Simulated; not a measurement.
Minus the highest occupied eigenvalue as an estimate of the ionisation energy, Fm60+ to Fm79+. The LB94 potential has the -1/r tail that LDA and GGA lack but no energy functional. Calculated with a radial shooting solver on a logarithmic mesh with Libxc functionals: non-relativistic Kohn-Sham, LB94 model potential, spin-polarised, spherical densities, point nucleus; open shells are filled with parallel spins first (spin-orbit coupling, left out, can overturn this in heavy ions); relativity is left out, which matters for an element this heavy.

| species | configuration | HOMO | -e(HOMO) (eV) | <r> (bohr) | IE, NIST (eV) | kind |
|---|---|---|---|---|---|---|
| Fm60+ | [Kr] 4d4 | 4d up | 3904.5 | 0.278 | 3986 | theory |
| Fm61+ | [Kr] 4d3 | 4d up | 3987.4 | 0.277 | 4070 | theory |
| Fm62+ | [Kr] 4d2 | 4d up | 4070.8 | 0.276 | 4160 | theory |
| Fm63+ | [Kr] 4d1 | 4d up | 4154.6 | 0.274 | 4245 | theory |
| Fm64+ | [Kr] | 4p | 4473.2 | 0.288 | 4586 | theory |
| Fm65+ | [Ar] 3d10 4s2 4p5 | 4p down | 4554.0 | 0.286 | 4670 | theory |
| Fm66+ | [Ar] 3d10 4s2 4p4 | 4p down | 4635.2 | 0.285 | 4760 | theory |
| Fm67+ | [Ar] 3d10 4s2 4p3 | 4p up | 4724.7 | 0.284 | 4840 | theory |
| Fm68+ | [Ar] 3d10 4s2 4p2 | 4p up | 4806.8 | 0.283 | 5420 | theory |
| Fm69+ | [Ar] 3d10 4s2 4p1 | 4p up | 4889.2 | 0.282 | 5510 | theory |
| Fm70+ | [Ar] 3d10 4s2 | 4s | 5100.0 | 0.287 | 5760 | theory |
| Fm71+ | [Ar] 3d10 4s1 | 4s up | 5184.0 | 0.286 | 5860 | theory |
| Fm72+ | [Ar] 3d10 | 3d | 9189.1 | 0.124 | 9200 | theory |
| Fm73+ | [Ar] 3d9 | 3d down | 9373.8 | 0.123 | 9370 | theory |
| Fm74+ | [Ar] 3d8 | 3d down | 9559.6 | 0.122 | 9570 | theory |
| Fm75+ | [Ar] 3d7 | 3d down | 9746.2 | 0.122 | 9770 | theory |
| Fm76+ | [Ar] 3d6 | 3d down | 9933.4 | 0.121 | 9970 | theory |
| Fm77+ | [Ar] 3d5 | 3d up | 10162.1 | 0.120 | 10160 | theory |
| Fm78+ | [Ar] 3d4 | 3d up | 10354.4 | 0.120 | 10660 | theory |
| Fm79+ | [Ar] 3d3 | 3d up | 10547.8 | 0.119 | 10860 | theory |

Reference values: NIST Atomic Spectra Database (exp. = measured, semi-emp. = semi-empirical, theory = theoretical value adopted there). Relativity is left out here, which matters for elements this heavy. Open shells are spherical and high-spin; term and fine-structure splittings are not resolved. For the highly charged ions the gap to NIST does not measure LB94 alone. Relativity, which these runs lack, binds the s electron of Fm71+ more strongly by about 400 eV (Dirac minus Schroedinger energy of a one-electron ion with the same level; inner penetration adds to it), while NIST minus -e(HOMO) is 676.01 eV. Steps in the NIST column where removal passes from j = l + 1/2 to j = l - 1/2 have no counterpart in these runs.

Time and hardware: 20 timed runs behind this took 0.1 to 0.16 s of wall time each (median 0.12 s), on one thread (processor not recorded).
